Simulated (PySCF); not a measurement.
Frontier orbitals and the lowest excitations

Species: In(NHMe2)2H3, C4H17InN2.
Geometry (PBE0-D3(BJ)/def2-SVP, Å), atoms numbered from 1 in this order:
```xyz
24
C4H17InN2 angstrom
In    -0.0956   -0.1603   -0.0086
N     -0.0778   -0.1941    2.5149
C     -1.4339   -0.3155    3.0155
C      0.6361    0.9535    3.0412
H      0.4417   -1.0465    2.7177
H     -1.9062   -1.2130    2.5915
H     -2.0208    0.5558    2.6854
H     -1.4863   -0.3678    4.1205
H      0.6800    0.9679    4.1478
H      1.6610    0.9679    2.6434
H      0.1362    1.8754    2.7057
N     -0.1192   -0.1690   -2.5309
C      0.5060   -1.3844   -3.0178
C      0.4746    1.0433   -3.0613
H     -1.1160   -0.1863   -2.7408
H     -0.0041   -2.2598   -2.5914
H      1.5533   -1.4119   -2.6793
H      0.4973   -1.4653   -4.1223
H      0.4660    1.0830   -4.1681
H     -0.0581    1.9210   -2.6687
H      1.5206    1.1101   -2.7243
H      1.6615   -0.1487   -0.0459
H     -0.9807    1.3566    0.0360
H     -0.9630   -1.6905   -0.0110
```

Theory: TDDFT CAM-B3LYP/def2-SVPD, vertical, gas phase, core orbitals frozen in the response, def2 core potentials past Kr in PySCF 2.14.0, density-fitted response routines. Spin–orbit coupling is left out.

Kohn–Sham orbitals with the atoms that hold most of them (Löwdin shares over 4%, at most four atoms; ? is withheld):

```
orbital  ε (eV)                              atoms
 LUMO+2    1.88     In1 34%, C13 5%, C3 5%, H18 5%
 LUMO+1    1.24      In1 16%, H15 9%, H5 9%, C4 8%
   LUMO    0.72                                  ?
   HOMO       ?  N2 24%, N12 23%, In1 14%, H24 12%
 HOMO-1   -8.23          In1 38%, H22 36%, H24 15%
 HOMO-2   -8.24          In1 37%, H23 37%, H24 14%
 HOMO-3   -9.25     N12 26%, N2 26%, C14 6%, C4 6%
```

Problem. Give the leading atoms of the LUMO.

Solution. In1 (bonded to 2 N and 3 H) 54%.

Problem. What is the HOMO energy, and the HOMO–LUMO gap?

Solution. ε(HOMO) = -8.10 eV; the gap is 8.82 eV (0.3243 hartree).

Problem. The HOMO–LUMO gap is 8.82 eV. Where does the response calculation put the lowest singlet, and from which orbitals?

Solution. S1 is at 6.36 eV (f = 0.012), 2.47 eV below the gap, made of HOMO→LUMO (78%), HOMO-3→LUMO+1 (13%). 

Next come S2 at 6.43 eV (f 0.054), HOMO→LUMO+1 (69%), HOMO-3→LUMO (13%); S3 at 6.56 eV (f 0.098), HOMO-1→LUMO (52%), HOMO-2→LUMO (37%); S4 at 6.61 eV (f 0.107), HOMO-2→LUMO (48%), HOMO-1→LUMO (33%); S5 at 6.81 eV (f 0.026), HOMO-1→LUMO+1 (39%), HOMO-2→LUMO+1 (32%).

Timing: the TDDFT CAM-B3LYP/def2-SVPD run behind this (24 atoms in its input) took 2.4 min of wall time on one thread of Arm Neoverse V2, with a peak memory of 1.8 GiB. The host was shared with other jobs.
